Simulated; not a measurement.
Reactions of ClFH3OScSi (`[F][Sc]([Cl])[O][SiH3]`).

Computed with an electronic-structure code on PBE0-D4/def2-TZVP structures; ΔE is electronic, products minus reactants. CCSD(T)/CBS adds triple-zeta CCSD(T) − MP2 to the extrapolated MP2 energy (def2 sets, frozen cores). For Sc outer-core shells are correlated without core-valence functions, which leaves a few kJ/mol of doubt a bond. Scalar relativity is left out up to krypton. One conformer a species, not always the lowest.

Order these by ΔE at CCSD(T)/CBS, lowest first. (Estimate.)
A. `[F][Sc]([Cl])[O][SiH3]` + `CC(O)O` → `CC(O)O[SiH3]` + `[OH][Sc]([F])[Cl]`
B. `[F][Sc]([Cl])[O][SiH3]` + ethanol → `CCO[SiH3]` + `[OH][Sc]([F])[Cl]`
C. `[F][Sc]([Cl])[O][SiH3]` + `NC(N)(F)F` → `NC(F)(F)N[SiH3]` + `[OH][Sc]([F])[Cl]`
D. `[F][Sc]([Cl])[O][SiH3]` + `O[SiH2]S` → `O[SiH2]S[SiH3]` + `[OH][Sc]([F])[Cl]`
E. `[F][Sc]([Cl])[O][SiH3]` + `[SiH3]C1=CN1` → `[SiH3]C1=CN1[SiH3]` + `[OH][Sc]([F])[Cl]`

B (+5.3 kcal/mol), A (+8.1 kcal/mol), D (+11.6 kcal/mol), C (+15.7 kcal/mol), E (+20.4 kcal/mol).

Largest T1 diagnostic: 0.016, for `[OH][Sc]([F])[Cl]`.

Wall-clock times of runs on species here: PBE0-D4/def2-TZVP vibrational analysis (8 runs), 45 s to 2.1 min each. They ran on 2 to 4 threads of various AMD EPYC and Arm Neoverse processors (where recorded), plus one NVIDIA H100 GPU for one of the runs. Some shared hosts and GPUs; development build.
